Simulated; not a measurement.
HSe, charge -1, singlet, geometry from GFN2-xTB (a state made from the parent by changing its charge) (a gas-phase anion, which may not be bound at this level); PBE/6-311G** in the program.

This input is right and runs as meant.

The input:
Input:
```yaml
crystal:
  periodic: [false, false, false]
  atoms:
    - {symbol: Se, position_ang: [-0.00000000, -0.00000000, -0.03928507]}
    - {symbol: H, position_ang: [0.00000000, 0.00000000, 1.33569224]}
basis:
  gaussian:
    orbitals: 6-311G__.json
hamiltonian:
  xc: pbe
total_charge: -1
```
The basis file holds 6-311G** in the JSON format of the Basis Set Exchange.

It converges to -2401.78379 Eh.

Edit:
```diff
 total_charge: -1
+accuracy: tight
```

Q: Predict the outcome of the edited job.

A: accuracy has a value that isn't offered. The program stops before any SCF cycle: `Error: YAML parse error: error: line 12 column 1: unknown variant 'tight', expected one of low, medium, high`.

Edit:
Input:
```diff
 hamiltonian:
-  xc: pbe
+  xc: peb
 total_charge: -1
```

Q: Predict the outcome of the edited job.

A: The functional is misspelt as peb. The program stops before any SCF cycle: `Error: YAML parse error: error: line 10 column 7: hamiltonian.xc: unknown variant 'peb', expected one of 'lda', 'lda-pw', 'pw92', 'pbe', 'pbesol', 'rpbe', 'revpbe', 'blyp', 'pbe0', 'revpbe0', 'b3lyp', 'b3lyp5', 'hse06', 'wpbeh', 'hiss', 'lc_wpbe', 'cam_b3lyp',`.

Edit:
```diff
 total_charge: -1
+magnetization: {spin_polarized: true, initial_magnetization: 2}
```

Q: What does the program do after this edit?

A: 2 unpaired electrons were typed, another state of the same parity. The run ends without an error, but with the wrong result: -2401.61467 Eh against -2401.78379 Eh for the correct input (106.1 kcal/mol). Signs: <S^2> 2.00 in place of 0.00.

Edit:
```diff
   xc: pbe
-total_charge: -1
+total_charge: -1.5
```

Q: Predict the outcome of the edited job.

A: The charge isn't a whole number. The program stops before any SCF cycle: `Error: invalid value for 'total_charge': a molecule in open space takes a whole number`.
